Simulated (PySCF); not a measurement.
O$_{2}$, charge +1, doublet, at a GFN2-xTB geometry (a state made from the parent by changing its charge; the spin is typed, not shown lowest); PBE/aug-cc-pVDZ, SS(V)PE(2-propanol) in PySCF.

Here is a job for PySCF.
```python
from pyscf import gto, scf, dft, solvent

mol = gto.Mole()
mol.atom = '''
    O    -0.000000   -0.000000   -0.549573
    O     0.000000    0.000000    0.549573
'''
mol.basis = 'aug-cc-pvdz'
mol.charge = 1
mol.spin = 1
mol.verbose = 4
mol.build()

mf = dft.UKS(mol)
mf.xc = 'pbe'
mf = mf.PCM()
mf.with_solvent.method = 'SS(V)PE'
mf.with_solvent.eps = 19.264
mf.kernel()
```

Write the output that PySCF gives for this input, abridged.


```
PySCF version 2.14.0

[INPUT] verbose = 4
[INPUT] num. atoms = 2
[INPUT] num. electrons = 15
[INPUT] charge = 1
[INPUT] spin (= nelec alpha-beta = 2S) = 1
[INPUT] symmetry False subgroup None
[INPUT] Mole.unit = angstrom
[INPUT] Symbol           X                Y                Z      unit          X                Y                Z       unit  Magmom
[INPUT]  1 O      0.000000000000   0.000000000000  -0.549573000000 AA    0.000000000000   0.000000000000  -1.038542455456 Bohr   0.0
[INPUT]  2 O      0.000000000000   0.000000000000   0.549573000000 AA    0.000000000000   0.000000000000   1.038542455456 Bohr   0.0

nuclear repulsion = 30.812413909417
number of shells = 16
number of NR pGTOs = 70
number of NR cGTOs = 46
basis = aug-cc-pvdz
ecp = {}

******** <class 'pyscf.solvent._attach_solvent.PCMUKS'> ********
method = PCMUKS
initial guess = minao
damping factor = 0
level_shift factor = 0
DIIS = <class 'pyscf.scf.diis.CDIIS'>
diis_start_cycle = 1
diis_space = 8
diis_damp = 0
SCF conv_tol = 1e-09
SCF conv_tol_grad = None
SCF max_cycles = 50
direct_scf = True
direct_scf_tol = 1e-13
number electrons alpha = 8  beta = 7
XC library pyscf.dft.libxc version 7.1.2
    S. Lehtola, C. Steigemann, M. J. T. Oliveira, and M. A. L. Marques,  SoftwareX 7, 1–5 (2018)
XC functionals = pbe
    J. P. Perdew, K. Burke, and M. Ernzerhof,  Phys. Rev. Lett. 77, 3865 (1996)
    J. P. Perdew, K. Burke, and M. Ernzerhof,  Phys. Rev. Lett. 78, 1396 (1997)
    J. P. Perdew, K. Burke, and M. Ernzerhof,  Phys. Rev. Lett. 77, 3865 (1996)
    J. P. Perdew, K. Burke, and M. Ernzerhof,  Phys. Rev. Lett. 78, 1396 (1997)
radial grids:
    Treutler-Ahlrichs [JCP 102, 346 (1995); DOI:10.1063/1.469408] (M4) radial grids

becke partition: Becke, JCP 88, 2547 (1988); DOI:10.1063/1.454033
pruning grids: <function nwchem_prune>
grids dens level: 3
symmetrized grids: False
atomic radii adjust function: <function treutler_atomic_radii_adjust>
small_rho_cutoff = 0
******** <class 'pyscf.solvent.pcm.PCM'> (In testing) ********

WARN: PCM is an experimental feature. It is still in testing.
Features and APIs may be changed in the future.

lebedev_order = 29 (302 grids per sphere)
eps = 19.264
frozen = False
Set gradient conv threshold to 3.16228e-05
tot grids = 28168
PCM E_diel = -2.53581771911428e-05
Solvent Energy = -2.53581771911428e-05
init E= -150.681591665486

PCM E_diel = -0.125202953367541
Solvent Energy = -0.125202953367541
cycle= 1 E= -149.836382434393  delta_E= 0.845  |g|= 0.31  |ddm|= 1.31
PCM E_diel = -0.122320108361023
Solvent Energy = -0.122320108361023
cycle= 2 E= -149.860303446321  delta_E= -0.0239  |g|= 0.222  |ddm|= 0.527
PCM E_diel = -0.122934398640083
Solvent Energy = -0.122934398640083
cycle= 3 E= -149.879226959587  delta_E= -0.0189  |g|= 0.0054  |ddm|= 0.167
PCM E_diel = -0.122968873571333
Solvent Energy = -0.122968873571333
cycle= 4 E= -149.879238964316  delta_E= -1.2e-05  |g|= 0.00134  |ddm|= 0.00599
PCM E_diel = -0.12296331991146
Solvent Energy = -0.12296331991146
cycle= 5 E= -149.879239587253  delta_E= -6.23e-07  |g|= 0.000281  |ddm|= 0.00126
PCM E_diel = -0.122963574919535
Solvent Energy = -0.122963574919535
cycle= 6 E= -149.87923961841  delta_E= -3.12e-08  |g|= 5.96e-06  |ddm|= 0.000293
PCM E_diel = -0.122963583399541
Solvent Energy = -0.122963583399541
cycle= 7 E= -149.879239618431  delta_E= -2.06e-11  |g|= 5.02e-07  |ddm|= 1.33e-05
PCM E_diel = -0.122963582241033
Solvent Energy = -0.122963582241033
Extra cycle  E= -149.879239618431  delta_E=    0  |g|= 2.39e-07  |ddm|= 1.07e-06
converged SCF energy = -149.879239618431  <S^2> = 0.75119999  2S+1 = 2.0011996
```
